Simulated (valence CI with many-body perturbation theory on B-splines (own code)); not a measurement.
## Ac⁶⁺: calculated level list

Level of theory: configuration interaction combined with many-body perturbation theory (CI+MBPT): five valence electrons over a frozen Dirac-Fock core [Xe] 4f14 5d10, a basis of 11 s, 11 p, 10 d, 8 f, 5 g, 2 h functions for each j, with the one-electron correlation potential Σ1 (screened to all orders), the two-electron term Σ2, the three-electron term Σ3, Breit, model QED; selected single and double excitations, second order for the rest, scaled by the run's own slope (own B-spline code, finite nucleus).

With an open or low-lying f shell, different configurations can be misplaced against each other by up to about 5,000 cm⁻¹. No measured levels were compared; by estimate levels hold to about 250 cm⁻¹ or 0.2 % of their energy and the worst to 1 %, as in measured heavy ions of charge 2 to 7; those with d or f electrons hold less well. Among the levels kept, up to 2300 cm⁻¹ of a level comes from second order outside the variational space, and about a tenth of that is noise between levels of different J, which matters for small intervals.

Levels 91 to 135 of 180, with energies above the lowest level, (6s^2 6p1/2^2 6p3/2) J=3/2. "Leading %" is the weight of the configuration and term that name the level; weights of strongly mixed levels are sums over their largest components and can fall short. In the jj column 3d3/2^4 stands for four electrons in 3d with j = 3/2.

```tsv
No.	Configuration	Term	J	E (cm⁻¹)	Leading %	Leading jj	g	Second component
91	5f2 6s2 6p	2D°	3/2	340670	42	5f5/2 5f7/2 6s^2 6p1/2 (46 %)	0.690	41 % 5f2 6s2 6p 4F°
92	5f 6s 6p3	4F	3/2	341680	48	5f7/2 6s 6p1/2^2 6p3/2 (63 %)	0.690	8 % 5f 6s 6p3 2D
93	5f2 6s2 6p	4H°	7/2	341740	42	5f5/2^2 6s^2 6p1/2 (74 %)	0.851	24 % 5f2 6s2 6p 4G°
94	5f 6s 6p3	4H	7/2	342500	37	5f5/2 6s 6p1/2^2 6p3/2 (79 %)	0.870	16 % 5f 6s 6p3 2G
95	5f2 6s2 6p	4G°	11/2	342680	52	5f7/2^2 6s^2 6p1/2 (85 %)	1.195	27 % 5f2 6s2 6p 2H°
96	5f2 6s2 6p	2I°	13/2	342870	31	5f7/2^2 6s^2 6p1/2 (51 %)	1.122	31 % 5f2 6s2 6p 4I°
97	5f 6s 6p3	2D	5/2	344570	23	5f5/2 6s 6p1/2^2 6p3/2 (44 %)	1.002	19 % 5f 6s 6p3 4F
98	6s2 6p2 7p	4P°	1/2	345040	32	6s^2 6p1/2 6p3/2 7p1/2 (82 %)	1.655	26 % 6s2 6p2 7p 2S°
99	5f2 6s2 6p	4G°	9/2	345140	37	5f5/2 5f7/2 6s^2 6p1/2 (85 %)	1.102	18 % 5f2 6s2 6p 4H°
100	6s2 6p2 7p	4D°	3/2	346580	37	6s^2 6p1/2 6p3/2 7p1/2 (63 %)	1.169	11 % 6s2 6p2 7p 2D°
101	5f2 6s2 6p	4D°	7/2	346610	43	5f7/2^2 6s^2 6p1/2 (85 %)	1.254	28 % 5f2 6s2 6p 2F°
102	6s2 6p2 6d	2D	3/2	347460	56	6s^2 6p3/2^2 6d3/2 (38 %)	0.929	7 % 6s2 6p2 6d 2P
103	5f 6s 6p3	2G	7/2	348230	24	5f7/2 6s 6p1/2^2 6p3/2 (73 %)	1.076	12 % 5f 6s 6p3 4G
104	5f2 6s2 6p	4P°	1/2	348380	39	5f5/2 5f7/2 6s^2 6p1/2 (80 %)	1.959	31 % 5f2 6s2 6p 2S°
105	5f2 6s2 6p	2F°	7/2	349170	39	5f5/2 5f7/2 6s^2 6p1/2 (75 %)	1.082	25 % 5f2 6s2 6p 2G°
106	5f2 6s2 6p	2H°	9/2	349590	42	5f7/2^2 6s^2 6p1/2 (86 %)	1.039	22 % 5f2 6s2 6p 2G°
107	5f2 6s2 6p	4D°	3/2	349880	21	5f5/2 5f7/2 6s^2 6p1/2 (34 %)	1.196	16 % 6s2 6p2 7p 4D°
108	5f 6s 6p3	2G	9/2	350030	24	5f7/2 6s 6p1/2^2 6p3/2 (77 %)	1.105	16 % 5f 6s 6p3 2H
109	5f2 6s2 6p	4D°	1/2	350540	67	5f5/2^2 6s^2 6p1/2 (71 %)	0.393	15 % 5f2 6s2 6p 2P°
110	6s2 6p2 7p	2F°	5/2	351070	20	6s^2 6p1/2 6p3/2 7p1/2 (46 %)	1.069	15 % 5f2 6s2 6p 2F°
111	5f 6s 6p3	4F	3/2	351170	28	5f5/2 6s 6p1/2^2 6p3/2 (53 %)	0.818	20 % 5f 6s 6p3 2D
112	6s2 6p2 6d	2D	5/2	352790	37	6s^2 6p3/2^2 6d5/2 (63 %)	1.151	21 % 6s2 6p2 6d 2F
113	5f2 6s2 6p	2K°	13/2	353370	54	5f5/2 5f7/2 6s^2 6p1/2 (52 %)	1.007	31 % 5f2 6s2 6p 2I°
114	5f2 6s2 6p	2F°	5/2	353670	18	6s^2 6p1/2 6p3/2 7p1/2 (44 %)	1.078	18 % 6s2 6p2 7p 2F°
115	5f 6s 6p3	2D	5/2	354850	15	5f7/2 6s 6p1/2^2 6p3/2 (64 %)	1.210	13 % 5f 6s 6p3 4P
116	5f2 6s2 6p	2P°	3/2	354870	29	5f7/2^2 6s^2 6p1/2 (75 %)	1.239	20 % 5f2 6s2 6p 2D°
117	5f2 6s2 6p	2I°	11/2	355640	52	5f5/2 5f7/2 6s^2 6p1/2 (82 %)	0.998	41 % 5f2 6s2 6p 2H°
118	5f2 6s2 6p	4D°	5/2	356540	32	5f7/2^2 6s^2 6p1/2 (78 %)	1.202	23 % 5f2 6s2 6p 2F°
119	5f2 6s2 6p	4S°	3/2	357090	22	5f5/2 5f7/2 6s^2 6p1/2 (41 %)	1.534	12 % 6s2 6p2 7p 4S°
120	6s2 6p2 7p	2D°	3/2	359100	15	6s^2 6p1/2 6p3/2 7p1/2 (48 %)	1.431	14 % 5f2 6s2 6p 4S°
121	6s 6p4	2S	1/2	364990	27	6s 6p3/2^4 (61 %)	1.663	26 % 6s 6p4 2P
122	5f 6s2 6p 6d	4I	9/2	366440	45	5f5/2 6s^2 6p1/2 6d3/2 (91 %)	0.848	36 % 5f 6s2 6p 6d 2H
123	6s2 6p2 6f	4G°	5/2	368420	22	6s^2 6p1/2^2 6f5/2 (64 %)	1.034	16 % 6s2 6p2 6f 2F°
124	6s2 6p2 6f	2F°	7/2	368570	20	6s^2 6p1/2^2 6f7/2 (79 %)	1.168	16 % 6s2 6p2 6f 4D°
125	5f2 6s2 6p	2P°	1/2	368580	48	5f7/2^2 6s^2 6p1/2 (42 %)	0.927	19 % 6s2 6p2 7p 2P°
126	5f 6s 6p3	6F	7/2	368710	28	5f5/2 6s 6p1/2 6p3/2^2 (56 %)	1.168	25 % 5f 6s 6p3 4G
127	6s2 6p2 7p	4D°	5/2	368720	46	6s^2 6p1/2 6p3/2 7p3/2 (69 %)	1.262	16 % 6s2 6p2 7p 4P°
128	5f 6s 6p3	6F	5/2	368740	22	5f5/2 6s 6p1/2 6p3/2^2 (64 %)	1.060	15 % 5f 6s 6p3 4F
129	6s2 6p2 7s	4P	5/2	369920	52	6s^2 6p3/2^2 7s (90 %)	1.415	38 % 6s2 6p2 7s 2D
130	6s 6p3 6d	6D°	5/2	370390	36	6s 6p1/2^2 6p3/2 6d3/2 (79 %)	1.375	17 % 6s 6p3 6d 4F°
131	5f 6s 6p3	4F	3/2	370780	24	5f5/2 6s 6p1/2 6p3/2^2 (68 %)	0.883	23 % 5f 6s 6p3 6F
132	5f 6s 6p3	6F	9/2	371180	35	5f7/2 6s 6p1/2 6p3/2^2 (51 %)	1.246	21 % 5f 6s 6p3 4G
133	6s2 6p2 7p	4P°	1/2	371350	27	6s^2 6p1/2 6p3/2 7p3/2 (66 %)	1.615	19 % 6s2 6p2 7p 2S°
134	6s 6p3 6d	6D°	3/2	371550	26	6s 6p1/2^2 6p3/2 6d3/2 (50 %)	1.418	15 % 6s2 6p2 7p 2D°
135	6s 6p3 6d	6D°	1/2	371840	49	6s 6p1/2^2 6p3/2 6d3/2 (75 %)	2.720	26 % 6s 6p3 6d 4P°
```

Where two levels of one J and parity lie close, their mixing, g and order are uncertain.

Run time: the run behind this needed 15 min on one thread of Intel Xeon at 2.3 GHz. The host was shared with other jobs, which can slow a run.
